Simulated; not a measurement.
Calibrating B3LYP-D4/def2-TZVPP on molecular compounds of Au

The vertical ionisation energy (cation less neutral) in eV of 7 molecular compounds of Au: x at B3LYP-D4/def2-TZVPP, y at CCSD(T)/def2-TZVPP. Shapes, held fixed at every level: PBE0-D4/def2-TZVP. Flexible molecules stand in one conformer, not always the lowest. Programs: an electronic-structure code.

| molecule | x (eV) | y (eV) |
| --- | --- | --- |
| C4H9AuN2 (SMILES CC#[N+][Au-][N](C)C) | 6.31 | 6.23 |
| Au(NH3)(SH) | 7.83 | 7.76 |
| C2H7AuS2 (SMILES C[S+](C)[Au-][SH]) | 7.88 | 7.79 |
| AuSH (SMILES [SH][Au]) | 9.06 | 8.93 |
| AuOH (SMILES [OH][Au]) | 9.98 | 9.84 |
| AuBr (bromogold) | 10.05 | ? |
| AuCl (gold monochloride) | 10.47 | 10.36 |

**Question.** Fit y = c + s·x to the known rows and predict y for AuBr.

**Answer.** 
1. Means of the 6 rows: x = 8.5883, y = 8.485.
2. Σ(Δx)² = 11.967, Σ(Δx·Δy) = 11.803, so the slope is 11.803/11.967 = 0.9863.
3. Intercept: 8.485 − (0.9863) × 8.5883 = 0.014. The largest residual of the fit is 0.023.
4. AuBr: 0.014 + 0.9863 × 10.05 = 9.93 eV.

CCSD(T)/def2-TZVPP gives 9.92 eV, so the prediction is off by +0.01 eV, within the largest residual. Uncorrected, B3LYP-D4/def2-TZVPP misses AuBr by +0.13 eV, and the other rows by 0.10 on average. The line removes about 90 % of this miss, partly by chance. Left out in turn, the other rows are missed by 0.02 eV on average, so much of the error is systematic among these molecules. Cations run unrestricted. For atoms past krypton def2 sets carry core potentials with scalar relativity. Relativity is left out for Br. Outer-core shells of Au, Br are correlated, in sets that cover them unevenly.

Wall-clock times with 2 to 16 atoms in the input: B3LYP-D4/def2-TZVPP single point (7 runs), 0.95 to 9 s each on 2 threads, plus one NVIDIA H100 GPU for 2 of the runs; CCSD(T)/def2-TZVPP single point (7 runs), 3 to 27 s each on 2 threads, plus one NVIDIA H100 GPU for 3 of the runs. They ran on 2 threads of AMD EPYC 7R13 (where recorded), plus one NVIDIA H100 GPU for 5 of the runs. This isn't a like-for-like benchmark. Some hosts and some GPUs were shared with other jobs. The program was a development build.
